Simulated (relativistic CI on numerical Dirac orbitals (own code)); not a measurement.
# Sensitivity of the levels of Ds LXII to α and to the nuclear radius

Method of calculation: Dirac-Coulomb-Breit CI, orbitals from a KLI potential per configuration, derivatives by finite differences, unscaled Slater integrals, QED left out (own radial code, finite nucleus).

Configuration list (outside the closed core [Ar] 3d10 4p6): 4s²4d¹⁰4f³, 4s²4d¹⁰4f²5s, 4s²4d¹⁰4f²5p, 4s²4d¹⁰4f5s², 4s4d¹⁰4f⁴, 4s²4d¹⁰4f5s5p, 4s²4d¹⁰4f²5d, 4s²4d⁹4f²5s². Levels of other configurations are missing.

With x = (α/α₀)² − 1 an excitation energy changes as ω = ω₀ + qx; K = 2q/ω₀ is the relative enhancement. Terms are leading LS components, so labels can repeat. The field-shift factor is F = δν/δ⟨r²⟩ for the transition from the lowest level.

Lowest level 4s²4d¹⁰4f³ ⁴I°9/2.

```
             Level  ω₀ (cm⁻¹)  q (cm⁻¹)  F (GHz/fm²)
 4s²4d¹⁰4f³ ²D°3/2      86619      4738         6.13
 4s²4d¹⁰4f³ ²F°5/2     141524      9387         11.1
4s²4d¹⁰4f³ ⁴I°11/2     304551    302700         98.2
 4s²4d¹⁰4f³ ²G°9/2     347089    299700          100
4s²4d¹⁰4f³ ²K°13/2     377385    303600          104
 4s²4d¹⁰4f³ ⁴F°5/2     382289    306400          104
 4s²4d¹⁰4f³ ²G°7/2     384921    303800          103
 4s²4d¹⁰4f³ ⁴S°3/2     385077    307800          104
4s²4d¹⁰4f³ ²L°15/2     415071    299000          105
 4s²4d¹⁰4f³ ⁴G°7/2     426652    312200          108
 4s²4d¹⁰4f³ ⁴D°5/2     449291    304800          107
 4s²4d¹⁰4f³ ⁴D°1/2     449533    305600          108
4s²4d¹⁰4f³ ²I°11/2     450356    301200          107
```

At this charge energies of transitions that change n are usually good to better than 1 %, and those within a shell (Δn = 0) to a few per cent.

(1) Which transition from the lowest level has the largest |K|?

Results:

(1) 4s²4d¹⁰4f³ ⁴I°11/2 at 304551 cm⁻¹, K = 1.99.
